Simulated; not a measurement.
Values are calculated unless marked as measured or tabulated.
Q: All-electron atom: U12+ in [Xe] 4f14 5d(3/2: 4, 5/2: 5) 6s2 6p(1/2: 1, 3/2: 0) (not the ground configuration). Code: a radial shooting solver on a logarithmic mesh with Libxc functionals. Model: Dirac Kohn-Sham, relativistic LDA (MacDonald-Vosko exchange, VWN5 correlation), spin-unpolarised, spherical densities, finite nucleus; Fermi nuclear charge, rms radius 5.8571 fm. Some entries of the table are withheld. Estimate them.

| orbital | occ. | eigenvalue (eV) | <r^2> (bohr^2) |
|---|---|---|---|
| 1s1/2 | 2 | -114935.4 | 0.0002648 |
| 2s1/2 | 2 | -21647.36 | 0.003897 |
| 2p1/2 | 2 | -20911.66 | 0.002682 |
| 2p3/2 | 4 | -17145.19 | 0.003844 |
| 3s1/2 | 2 | -5614.422 | 0.02516 |
| 3p1/2 | 2 | -5273.981 | 0.02257 |
| 3p3/2 | 4 | -4404.893 | 0.02867 |
| 3d3/2 | 4 | -3856.483 | 0.02148 |
| 3d5/2 | 6 | -3678.877 | 0.02311 |
| 4s1/2 | 2 | (1) | 0.1165 |
| 4p1/2 | 2 | -1418.302 | 0.1160 |
| 4p3/2 | 4 | -1190.881 | 0.1435 |
| 4d3/2 | 4 | -941.6701 | 0.1425 |
| 4d5/2 | 6 | -899.5105 | 0.1513 |
| 4f5/2 | 6 | -570.5241 | 0.1442 |
| 4f7/2 | 8 | -559.4537 | 0.1485 |
| 5s1/2 | 2 | -494.1562 | 0.4915 |
| 5p1/2 | 2 | -433.1006 | 0.5298 |
| 5p3/2 | 4 | -377.0409 | 0.6474 |
| 5d3/2 | 4 | -285.3687 | (2) |
| 5d5/2 | 5 | -276.4854 | (3) |
| 6s1/2 | 2 | -208.8267 | 1.860 |
| 6p1/2 | 1 | -186.4462 | 2.091 |
| 6p3/2 | 0 | -170.7663 | 2.454 |

A: 
(1) 4s1/2 eigenvalue (eV): -1572.923
(2) 5d3/2 <r^2> (bohr^2): 0.7843
(3) 5d5/2 <r^2> (bohr^2): 0.8275

Run time: the calculation behind this needed 0.19 s of wall time on one thread (processor not recorded).
